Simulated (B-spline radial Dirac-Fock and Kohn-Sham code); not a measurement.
## The M5-N67N67 Auger spectrum of Am⁶⁺

System: the Am⁶⁺ ion, [Rn] 5f3.

These are calculated numbers from a radial finite-basis atomic code; the model is multi-electron Dirac-Fock with separately optimised hole states, Breit and Lamb-shift corrections added in first order. The two-hole levels come from diagonalising the Coulomb interaction among the jj configurations; intensities are independent-particle Coulomb rates. Kinetic energies are from the vacuum level. The model has no electron correlation. Open outer shells are spectators and are not coupled to the holes.

```tsv
kinetic energy (eV)	J	leading jj holes (weight)	leading LS term (weight)	intensity (%)
2815.3	0	N6N6 (0.94)	¹S0 (0.68)	0.2
2828.0	2	N6N6 (0.94)	¹D2 (0.47)	1.0
2833.4	4	N6N6 (0.99)	³H4 (0.67)	0.7
2836.6	1	N6N7 (1.00)	³P1 (1.00)	0.3
2838.3	6	N6N7 (0.97)	¹I6 (0.95)	42.9
2840.0	2	N6N7 (0.90)	³P2 (0.57)	1.4
2843.7	0	N7N7 (0.94)	³P0 (0.68)	0.5
2845.2	3	N6N7 (1.00)	³F3 (1.00)	2.7
2845.7	4	N6N7 (0.99)	³F4 (0.36)	6.6
2847.6	5	N6N7 (1.00)	³H5 (1.00)	9.2
2852.9	2	N7N7 (0.96)	¹D2 (0.52)	3.6
2858.5	4	N7N7 (1.00)	³F4 (0.60)	9.2
2860.0	6	N7N7 (0.97)	³H6 (0.95)	21.6
```

The strongest line, by its leading LS label ¹I6, lies at 2838.3 eV. The mean weight of the leading component is 0.97 in jj and 0.73 in LS coupling, so jj labels describe these levels better.
